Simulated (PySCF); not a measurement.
Cartesian coordinates in Å; atom numbers follow the order of the lines, from 1:
```xyz
17

In    0.1293    0.0247   -2.1732
N    -0.0168   -0.0032    0.2272
C     0.6056    1.2194    0.7251
C    -1.4279   -0.0584    0.5950
C     0.6949   -1.1842    0.7052
H     0.5741    1.2656    1.8308
H     0.0802    2.0949    0.3186
H     1.6535    1.2617    0.3970
H    -1.9534    0.8134    0.1810
H    -1.8840   -0.9673    0.1783
H    -1.5572   -0.0654    1.6945
H     0.2356   -2.0894    0.2844
H     1.7429   -1.1437    0.3767
H     0.6694   -1.2500    1.8101
H     1.8695    0.1366   -2.2535
H    -0.8184    1.4725   -2.4047
H    -0.6258   -1.5277   -2.4322
```

Geometry: PBE0-D3(BJ)/def2-SVP; GIAO shifts from PySCF 2.14, gas phase, scalar relativity only through the core potential, averaged over equivalent atoms.

At PBE0/pcSseg-1 (def2-TZVP on In) (178 basis functions, 44 s wall time on 1 thread of an Arm Neoverse N1, shared host):
```csv
atoms,δ (ppm)
N2,42.9
C3/C4/C5,48.2
H15/H16/H17,5.06
H6/H7/H8/H9/H10/H11/H12/H13/H14,2.30
```

Shifts are taken against calculated references (same method and geometry level): ¹⁵N (σref 265.67) vs NH3; ¹³C (σref 184.41) and ¹H (σref 31.27) against TMS.

Question: What do these become at KT2/pcSseg-1 (def2-TZVP on In)?

Answer: 
```tsv
atoms	δ at KT2/pcSseg-1 (def2-TZVP on In)	change
N2	52.1	+9.2
C3/C4/C5	49.7	+1.5
H15/H16/H17	5.34	+0.28
H6/H7/H8/H9/H10/H11/H12/H13/H14	2.40	+0.10
```

Referencing at the same level of theory: ¹⁵N (σref 264.30) vs NH3; ¹³C (σref 183.22), ¹H (σref 31.18) against TMS.

The largest change is at N2 (nitrogen bonded to 3 C, In). Cost: 178 basis functions, 53 s wall time on 1 thread of an Arm Neoverse N1, shared host.

In is described by an effective core potential, so it has no shielding of its own here; spin–orbit effects on the atoms bonded to it, which can be large, are absent, and the values of these neighbours are rough. Experimental scales use liquid or dissolved standards, which lie at an offset from isolated NH3 (liquid NH3: subtract about 20 ppm).
